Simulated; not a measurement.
Born–Oppenheimer molecular dynamics of C4H13Al (18 atoms, charge 0, multiplicity 1). It starts at the highest image of a converged band. Of that band: A structure lower than the first end lies on the path between it and the top, so the climb from that side starts below the end, which may itself be a saddle point or a shallow side well. A vibrational analysis at the climbing image gives one clearly imaginary mode, 1013i cm⁻¹: a first-order saddle point.

Level of theory: RKS LDA/6-31G* in the program.

- ensemble: NVE (velocity Verlet)
- time step: 0.5 fs
- steps asked: 200
- starting velocities drawn for: 100 K
- seed: 6061

Frames 2.5 fs apart, positions in Å, forces in eV/Å.

Velocities at 60 fs (Å/ps):

```
Al -0.04 5.43 2.94
C 0.48 0.34 5.71
H -1.86 -3.47 12.93
H 3.91 -1.94 6.53
C -1.08 1.88 4.46
H -8.43 11.22 2.71
H 3.00 12.27 6.91
H 8.62 10.98 -5.93
C -1.35 -2.86 -6.12
H 2.89 -3.83 -4.32
H 8.06 -8.98 -3.51
H -13.64 -13.68 -12.17
C 1.90 -2.81 -6.77
H 10.99 -6.46 0.54
H -1.42 -3.09 -0.03
H -12.23 -25.61 -6.59
H 1.68 -26.89 -16.50
H 0.08 -44.68 -26.95
```

```xyz
18
Properties=species:S:1:pos:R:3:forces:R:3 time_fs=60 energy_less_start_eV=-0.279 T=235
Al 0.083 -0.229 0.174 -0.81 0.28 1.67
C 0.146 -0.007 2.238 0.17 0.31 -0.85
H -0.532 -0.578 2.883 -0.35 -0.16 -0.01
H 1.157 -0.229 2.611 0.29 -0.14 0.00
C -0.079 1.509 2.350 -0.18 -0.38 -0.68
H 0.115 1.998 3.324 -0.02 -0.21 0.11
H 0.590 1.991 1.620 0.33 0.48 -0.04
H -1.091 1.799 2.007 -0.12 -0.01 0.21
C 1.731 -0.250 -0.792 0.32 -0.16 -0.26
H 1.581 -0.096 -1.873 0.06 0.02 -0.11
H 2.397 0.549 -0.417 0.11 -0.02 0.01
H 2.258 -1.215 -0.655 0.09 0.07 -0.01
C -1.656 0.101 -0.680 0.36 -0.62 -0.14
H -2.481 0.003 0.036 -0.21 0.12 0.21
H -1.683 1.102 -1.135 -0.09 0.13 -0.12
H -1.848 -0.648 -1.481 0.04 0.25 0.02
H 0.243 -4.029 -0.496 0.19 0.10 -0.35
H -0.106 -4.187 0.155 -0.19 -0.06 0.35
18
Properties=species:S:1:pos:R:3:forces:R:3 time_fs=62.5 energy_less_start_eV=-0.258 T=225
Al 0.082 -0.215 0.183 -0.64 0.18 1.40
C 0.148 -0.006 2.251 0.11 0.07 -0.41
H -0.543 -0.587 2.911 0.08 0.22 -0.43
H 1.172 -0.237 2.626 -0.15 0.00 -0.14
C -0.082 1.513 2.360 0.38 0.07 -0.84
H 0.094 2.019 3.334 -0.03 -0.34 0.05
H 0.604 2.032 1.639 0.02 0.03 0.29
H -1.076 1.825 1.998 -0.32 -0.11 0.17
C 1.729 -0.258 -0.808 0.38 -0.20 -0.01
H 1.589 -0.104 -1.888 -0.02 0.09 -0.15
H 2.419 0.524 -0.427 0.03 -0.17 -0.07
H 2.226 -1.245 -0.686 0.07 0.20 0.04
C -1.651 0.091 -0.697 0.05 -1.13 -0.25
H -2.460 -0.009 0.043 -0.14 0.17 0.09
H -1.690 1.099 -1.140 -0.11 0.04 -0.21
H -1.875 -0.697 -1.491 0.28 0.85 0.48
H 0.252 -4.093 -0.547 -0.02 0.01 0.04
H -0.111 -4.300 0.097 0.02 0.03 -0.03
18
Properties=species:S:1:pos:R:3:forces:R:3 time_fs=65 energy_less_start_eV=-0.270 T=231
Al 0.080 -0.201 0.195 -0.41 0.10 1.04
C 0.150 -0.004 2.261 0.15 0.14 -0.47
H -0.551 -0.586 2.915 0.16 0.28 -0.47
H 1.179 -0.245 2.633 -0.33 0.08 -0.17
C -0.083 1.517 2.365 0.43 0.39 -0.77
H 0.070 2.020 3.347 -0.03 -0.39 0.05
H 0.621 2.076 1.674 -0.17 -0.29 0.37
H -1.078 1.845 2.000 -0.14 -0.24 0.16
C 1.728 -0.266 -0.824 0.20 -0.09 -0.05
H 1.596 -0.107 -1.910 -0.06 0.10 0.08
H 2.444 0.490 -0.440 0.04 -0.16 -0.08
H 2.199 -1.264 -0.713 0.12 0.09 0.08
C -1.645 0.077 -0.716 -0.19 -0.30 0.59
H -2.447 -0.011 0.055 0.11 0.19 -0.22
H -1.702 1.096 -1.157 -0.06 -0.28 -0.09
H -1.886 -0.699 -1.476 0.19 0.35 -0.04
H 0.261 -4.157 -0.597 -0.21 -0.13 0.36
H -0.115 -4.412 0.038 0.21 0.16 -0.36
18
Properties=species:S:1:pos:R:3:forces:R:3 time_fs=67.5 energy_less_start_eV=-0.287 T=239
Al 0.076 -0.186 0.210 -0.15 0.01 0.64
C 0.153 -0.001 2.269 0.15 0.62 -1.12
H -0.552 -0.569 2.893 -0.21 -0.04 -0.07
H 1.169 -0.250 2.630 0.01 0.02 -0.01
C -0.082 1.524 2.366 0.02 0.22 -0.30
H 0.045 1.998 3.364 -0.03 -0.33 0.13
H 0.630 2.104 1.729 0.01 -0.19 0.01
H -1.088 1.851 2.010 0.10 -0.28 0.11
C 1.728 -0.275 -0.840 -0.06 -0.02 -0.01
H 1.600 -0.105 -1.929 -0.09 0.07 0.21
H 2.472 0.447 -0.457 0.11 -0.01 -0.03
H 2.179 -1.279 -0.736 0.13 -0.09 0.07
C -1.640 0.061 -0.731 0.01 0.78 1.48
H -2.429 -0.003 0.056 0.04 0.11 -0.25
H -1.718 1.078 -1.180 0.04 -0.30 -0.03
H -1.887 -0.684 -1.466 -0.07 -0.60 -0.83
H 0.261 -4.227 -0.630 0.16 0.13 -0.24
H -0.109 -4.516 -0.037 -0.15 -0.10 0.25
18
Properties=species:S:1:pos:R:3:forces:R:3 time_fs=70 energy_less_start_eV=-0.309 T=249
Al 0.073 -0.172 0.226 0.14 -0.11 0.21
C 0.157 0.005 2.271 -0.01 0.86 -1.54
H -0.566 -0.555 2.865 -0.38 -0.21 0.15
H 1.160 -0.253 2.627 0.31 -0.05 0.14
C -0.081 1.531 2.366 -0.25 -0.26 0.41
H 0.018 1.956 3.388 -0.02 -0.21 0.12
H 0.640 2.122 1.785 0.27 0.08 -0.36
H -1.093 1.840 2.027 0.08 -0.15 -0.05
C 1.728 -0.285 -0.856 -0.09 -0.06 0.37
H 1.598 -0.098 -1.937 -0.12 0.06 0.05
H 2.506 0.404 -0.477 0.07 0.07 -0.02
H 2.166 -1.297 -0.755 0.02 -0.07 0.01
C -1.635 0.049 -0.740 0.12 0.27 0.86
H -2.411 0.011 0.042 -0.33 -0.05 0.00
H -1.732 1.045 -1.205 0.12 0.08 -0.12
H -1.890 -0.697 -1.497 0.08 -0.28 -0.24
H 0.267 -4.290 -0.674 0.06 0.06 -0.08
H -0.110 -4.625 -0.102 -0.06 -0.04 0.09
18
Properties=species:S:1:pos:R:3:forces:R:3 time_fs=72.5 energy_less_start_eV=-0.295 T=243
Al 0.070 -0.157 0.242 0.41 -0.22 -0.22
C 0.160 0.015 2.265 -0.20 0.38 -1.17
H -0.598 -0.550 2.845 0.09 0.08 -0.10
H 1.165 -0.259 2.631 0.00 0.01 0.09
C -0.081 1.536 2.368 0.08 -0.39 0.79
H -0.010 1.902 3.418 0.01 -0.05 -0.05
H 0.663 2.143 1.821 0.03 0.02 -0.24
H -1.094 1.821 2.040 -0.08 0.06 -0.22
C 1.728 -0.294 -0.870 0.04 -0.09 0.78
H 1.589 -0.087 -1.941 -0.14 0.03 -0.10
H 2.543 0.363 -0.498 -0.11 0.03 -0.05
H 2.153 -1.319 -0.773 -0.13 0.06 -0.08
C -1.630 0.037 -0.744 -0.09 -0.46 -0.06
H -2.411 0.023 0.028 -0.46 -0.16 0.03
H -1.739 1.015 -1.237 0.19 0.26 -0.12
H -1.888 -0.726 -1.542 0.35 0.42 0.73
H 0.275 -4.351 -0.721 -0.23 -0.22 0.34
H -0.114 -4.735 -0.162 0.24 0.24 -0.34
18
Properties=species:S:1:pos:R:3:forces:R:3 time_fs=75 energy_less_start_eV=-0.283 T=237
Al 0.067 -0.144 0.258 0.61 -0.32 -0.63
C 0.163 0.026 2.254 -0.14 -0.12 -0.71
H -0.625 -0.542 2.818 0.44 0.26 -0.26
H 1.170 -0.264 2.640 -0.39 0.10 -0.05
C -0.080 1.541 2.374 0.33 -0.23 0.74
H -0.038 1.846 3.446 0.05 0.16 -0.18
H 0.688 2.164 1.844 -0.39 -0.21 0.08
H -1.099 1.806 2.042 0.01 0.19 -0.24
C 1.728 -0.304 -0.881 -0.02 0.04 0.76
H 1.572 -0.076 -1.950 -0.10 -0.05 0.05
H 2.573 0.325 -0.522 -0.20 0.04 -0.04
H 2.134 -1.338 -0.796 -0.18 0.04 -0.12
C -1.625 0.024 -0.749 -0.42 0.04 0.10
H -2.436 0.026 0.013 -0.12 -0.17 -0.29
H -1.734 0.998 -1.274 0.24 -0.01 0.12
H -1.866 -0.734 -1.547 0.30 0.22 0.68
H 0.274 -4.422 -0.753 0.09 0.11 -0.12
H -0.106 -4.833 -0.238 -0.09 -0.09 0.12
18
Properties=species:S:1:pos:R:3:forces:R:3 time_fs=77.5 energy_less_start_eV=-0.288 T=240
Al 0.066 -0.131 0.273 0.70 -0.40 -1.02
C 0.165 0.038 2.240 0.01 -0.09 -0.64
H -0.629 -0.520 2.778 0.16 0.02 -0.04
H 1.155 -0.263 2.647 -0.24 0.07 -0.04
C -0.078 1.544 2.384 -0.06 -0.23 0.51
H -0.063 1.799 3.464 0.07 0.35 -0.10
H 0.691 2.174 1.870 -0.35 -0.13 0.13
H -1.102 1.800 2.029 0.27 0.20 -0.10
C 1.728 -0.314 -0.887 -0.33 0.18 0.54
H 1.548 -0.067 -1.956 -0.06 -0.11 0.23
H 2.593 0.290 -0.548 -0.11 0.12 0.03
H 2.104 -1.355 -0.827 -0.14 -0.09 -0.11
C -1.622 0.012 -0.752 -0.37 1.06 0.96
H -2.469 0.019 -0.018 0.14 -0.12 -0.41
H -1.716 0.981 -1.305 0.23 -0.19 0.28
H -1.828 -0.733 -1.517 0.06 -0.66 -0.23
H 0.276 -4.487 -0.790 0.13 0.16 -0.16
H -0.103 -4.936 -0.309 -0.13 -0.14 0.16
18
Properties=species:S:1:pos:R:3:forces:R:3 time_fs=80 energy_less_start_eV=-0.303 T=247
Al 0.067 -0.118 0.285 0.73 -0.48 -1.38
C 0.167 0.049 2.221 0.04 0.18 -0.60
H -0.625 -0.497 2.736 -0.31 -0.32 0.25
H 1.127 -0.259 2.652 0.24 -0.07 0.08
C -0.077 1.545 2.396 -0.56 -0.39 0.40
H -0.084 1.772 3.477 0.05 0.43 0.05
H 0.676 2.177 1.903 0.13 0.21 -0.06
H -1.091 1.807 2.011 0.26 0.19 0.03
C 1.725 -0.322 -0.891 -0.58 0.14 0.52
H 1.521 -0.064 -1.950 -0.05 -0.06 0.12
H 2.606 0.261 -0.573 0.00 0.14 0.10
H 2.066 -1.376 -0.863 -0.09 -0.09 -0.04
C -1.621 0.004 -0.751 -0.04 0.82 0.91
H -2.496 0.005 -0.071 -0.04 -0.05 -0.09
H -1.683 0.955 -1.321 0.14 0.01 0.11
H -1.784 -0.767 -1.496 0.08 -0.68 -0.38
H 0.283 -4.547 -0.834 -0.23 -0.29 0.27
H -0.104 -5.044 -0.374 0.23 0.30 -0.27
18
Properties=species:S:1:pos:R:3:forces:R:3 time_fs=82.5 energy_less_start_eV=-0.318 T=254
Al 0.069 -0.107 0.294 0.69 -0.54 -1.70
C 0.169 0.060 2.200 -0.13 -0.04 0.13
H -0.636 -0.491 2.707 -0.16 -0.21 0.10
H 1.111 -0.258 2.661 0.29 -0.08 0.03
C -0.078 1.545 2.410 -0.43 -0.18 0.31
H -0.102 1.770 3.491 0.02 0.35 0.04
H 0.667 2.192 1.933 0.34 0.24 -0.07
H -1.065 1.825 1.994 -0.06 0.18 0.06
C 1.721 -0.330 -0.893 -0.59 -0.02 0.61
H 1.491 -0.064 -1.937 -0.07 0.05 -0.10
H 2.619 0.240 -0.592 -0.05 0.01 0.09
H 2.022 -1.402 -0.901 -0.06 0.11 0.05
C -1.619 0.000 -0.746 0.23 -0.53 0.02
H -2.526 -0.012 -0.129 -0.28 0.03 0.21
H -1.643 0.930 -1.331 0.03 0.23 -0.17
H -1.736 -0.836 -1.492 0.25 0.38 0.40
H 0.281 -4.619 -0.866 0.02 0.03 -0.02
H -0.096 -5.138 -0.450 -0.02 -0.02 0.02
18
Properties=species:S:1:pos:R:3:forces:R:3 time_fs=85 energy_less_start_eV=-0.293 T=242
Al 0.072 -0.098 0.299 0.59 -0.56 -1.93
C 0.170 0.072 2.180 -0.19 -0.49 1.22
H -0.655 -0.497 2.683 0.29 0.09 -0.20
H 1.111 -0.262 2.670 -0.09 0.05 -0.20
C -0.081 1.544 2.425 0.08 0.54 0.05
H -0.120 1.789 3.507 -0.01 0.14 -0.09
H 0.675 2.219 1.960 0.04 -0.17 0.17
H -1.043 1.853 1.981 -0.25 0.11 0.08
C 1.713 -0.339 -0.891 -0.63 -0.02 0.43
H 1.456 -0.062 -1.929 -0.01 0.10 -0.06
H 2.628 0.219 -0.605 -0.15 -0.12 0.05
H 1.975 -1.422 -0.937 0.01 0.20 0.14
C -1.617 -0.007 -0.740 0.14 -0.78 -0.19
H -2.569 -0.028 -0.178 0.06 0.10 0.09
H -1.601 0.916 -1.349 -0.07 -0.01 -0.13
H -1.673 -0.885 -1.468 0.18 0.80 0.55
H 0.279 -4.689 -0.898 0.18 0.27 -0.18
H -0.088 -5.233 -0.525 -0.18 -0.26 0.18
18
Properties=species:S:1:pos:R:3:forces:R:3 time_fs=87.5 energy_less_start_eV=-0.276 T=234
Al 0.077 -0.089 0.301 0.44 -0.50 -1.96
C 0.171 0.081 2.166 -0.10 -0.45 1.69
H -0.659 -0.498 2.650 0.28 0.09 -0.17
H 1.106 -0.262 2.668 -0.18 0.09 -0.26
C -0.084 1.546 2.441 0.13 1.08 -0.24
H -0.138 1.816 3.518 -0.03 -0.08 -0.10
H 0.687 2.236 1.997 -0.13 -0.40 0.23
H -1.033 1.888 1.973 -0.07 -0.06 0.18
C 1.702 -0.347 -0.887 -0.82 0.13 0.04
H 1.422 -0.054 -1.923 0.09 0.07 0.15
H 2.629 0.192 -0.616 -0.10 -0.11 0.07
H 1.929 -1.431 -0.964 0.10 0.06 0.18
C -1.615 -0.017 -0.736 0.01 0.19 0.27
H -2.608 -0.038 -0.222 0.49 0.13 -0.06
H -1.563 0.901 -1.374 -0.15 -0.35 0.09
H -1.600 -0.892 -1.416 0.03 0.10 -0.13
H 0.284 -4.748 -0.938 -0.19 -0.31 0.18
H -0.087 -5.339 -0.593 0.20 0.32 -0.18
```

Of the whole run (100 fs, mean temperature of the second half 238 K): The conserved energy stayed within 0.047 meV per atom of its start (net change 0.026 meV per atom), so the integration is sound. The kinetic energy rose, since the run started high on the potential surface and went downhill. It ends in pieces (C4H11Al + H2), so much of that is their flight and rotation, not heat. A run of 0.1 ps of so small a system gives no equilibrium averages. The orbitals stay closed-shell, which can raise the energy where a bond breaks towards radicals; this wasn't checked here.

The run took 12 min on 2 threads of Intel(R) Xeon(R) Processor @ 2.50GHz (Skylake/Cascade Lake) (shared host), peak memory 0.17 GiB.
